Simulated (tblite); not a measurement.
Compound: C4H3Br2N3.
Bonds: C1–C2, C2–N3 (aromatic), N3–N4 (aromatic), N4–N5 (aromatic), N5–C6 (aromatic), C6–Br7, C6–C8 (aromatic), C8–Br9, C2–C8 (aromatic). Hydrogens: H10, H11, H12 on C1.

Computed with GFN2-xTB (tblite), gas phase: L-BFGS steps from a force-field or distance-geometry start until the largest atomic force falls under 0.01 eV/Å.

Step 2: E = -733.9337 eV
```
atom  x, y, z in Å  |  force x, y, z in eV/Å
C1     -1.8746   -0.2196    0.0330   -0.052  -0.058   0.019
C2     -0.3937   -0.3566    0.0652   -0.126   0.056   0.063
N3      0.1149   -1.5609    0.3177   -0.134  -0.020  -0.054
N4      1.3761   -1.7723    0.3653    0.007   0.131   0.032
N5      2.2301   -0.8294    0.1826    0.042   0.092  -0.073
C6      1.8316    0.4045   -0.0763   -0.043   0.112   0.012
Br7     3.1779    1.7064   -0.3396   -0.059  -0.054   0.015
C8      0.4745    0.7277   -0.1462    0.004  -0.244   0.002
Br9    -0.1717    2.4669   -0.5082    0.100  -0.057   0.014
H10    -2.3403   -1.1782    0.2320    0.075  -0.152   0.008
H11    -2.2078    0.1274   -0.9467    0.082   0.110   0.103
H12    -2.2158    0.4834    0.7952    0.104   0.084  -0.141
```

Step 3: E = -733.9390 eV
```
atom  x, y, z in Å  |  force x, y, z in eV/Å
C1     -1.8773   -0.2219    0.0337    0.034  -0.016   0.011
C2     -0.3979   -0.3555    0.0674   -0.056  -0.099   0.032
N3      0.1124   -1.5606    0.3157   -0.047  -0.030   0.003
N4      1.3756   -1.7681    0.3664   -0.039   0.101  -0.015
N5      2.2303   -0.8267    0.1803    0.026   0.040  -0.015
C6      1.8310    0.4081   -0.0758    0.016  -0.020   0.003
Br7     3.1760    1.7045   -0.3391   -0.034  -0.003   0.004
C8      0.4753    0.7195   -0.1461   -0.108   0.071  -0.025
Br9    -0.1689    2.4656   -0.5079    0.096  -0.084   0.019
H10    -2.3375   -1.1818    0.2320    0.031  -0.156   0.015
H11    -2.2052    0.1306   -0.9433    0.038   0.096   0.026
H12    -2.2124    0.4857    0.7907    0.043   0.100  -0.059
```

**Question.** Estimate the geometry and energy of step 4. (The exact step hangs on the optimiser's Hessian estimate; all steps are aligned on step 3, rigid shifts and turns removed.)

**Answer.** E = -733.9411 eV, largest force 0.158 eV/Å
```
atom  x, y, z in Å  |  force x, y, z in eV/Å
C1     -1.8783   -0.2235    0.0343    0.027  -0.016   0.010
C2     -0.4008   -0.3566    0.0689    0.015  -0.089  -0.002
N3      0.1110   -1.5612    0.3149   -0.034  -0.015   0.027
N4      1.3744   -1.7644    0.3666    0.004   0.011  -0.023
N5      2.2307   -0.8251    0.1790   -0.006   0.036   0.009
C6      1.8307    0.4099   -0.0757   -0.004  -0.061  -0.006
Br7     3.1745    1.7037   -0.3388   -0.018   0.029  -0.003
C8      0.4741    0.7168   -0.1464   -0.109   0.113  -0.013
Br9    -0.1660    2.4636   -0.5074    0.074  -0.061   0.014
H10    -2.3356   -1.1859    0.2322    0.018  -0.103   0.010
H11    -2.2033    0.1338   -0.9413    0.018   0.071  -0.003
H12    -2.2101    0.4884    0.7876    0.015   0.085  -0.020
```

The energy changes by -0.0021 eV. The first-order estimate −F·Δx gives -0.0030 eV and the mean of the old and new forces, exact on a quadratic surface, -0.0021 eV. The step makes an angle of 40° with the force vector and moves no atom by more than 0.005 Å.

The cost below is that of the whole relaxation. Time: 0.13 s. Hardware: one thread, Arm Neoverse V1 (aarch64), no GPU, shared host.
